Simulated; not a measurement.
Two isomers of C6H12O: A = `CCCC(=O)CC`, B = `CCCCCC=O`.

Isolated molecules relaxed with PBE0-D4/def2-TZVP; ΔE leaves out vibrations. CCSD(T)/CBS adds triple-zeta CCSD(T) − MP2 to the extrapolated MP2 energy (def2 sets, frozen cores). Functionals use def2-TZVPP. B3LYP here is the variant with VWN-RPA as its local correlation; programs differ in this. Each species was taken in one conformer, which may not be the lowest.

Task: Which isomer does CCSD(T)/CBS put lower? Give the gap. (Estimate.)

Result: Computed: A, by 27.3 kJ/mol.

Task: Give E(B) − E(A) in kJ/mol with B3LYP-D4, PBE-D4, B2PLYP, ωB97M-V, MP2/def2-TZVPP, r2SCAN-D4, BLYP-D4. (An estimate is asked.)

Result: Computed: B3LYP-D4 29.8, PBE-D4 29.5, B2PLYP 26.9, ωB97M-V 29.8, MP2/def2-TZVPP 27.4, r2SCAN-D4 32.0, BLYP-D4 29.6. None reverses the order clearly.

Largest T1 diagnostic: 0.012.

The D4 term adds +3.5 kJ/mol with B3LYP and +1.9 kJ/mol with PBE0; it sums over pairs of atoms, weighted by their polarisabilities, and B3LYP, whose exchange is more repulsive, gets the larger term. Leaving LDA and LC-ωPBE aside and taking each functional with its dispersion term where it has one, the values spread over 5.1 kJ/mol, from B2PLYP to r2SCAN-D4. LDA lies +6.7 kJ/mol from PBE without D4.

Wall-clock times of runs on species here (19 atoms): BLYP-D4/def2-TZVPP single point (2 runs), 2 to 2.9 s each; PBE0-D4/def2-TZVP relaxation (2 runs), 15 to 28 s each. They ran on one NVIDIA H100 GPU, with 2 threads of AMD EPYC 7R13. The hosts and some GPUs were shared with other jobs. The program was a development build.
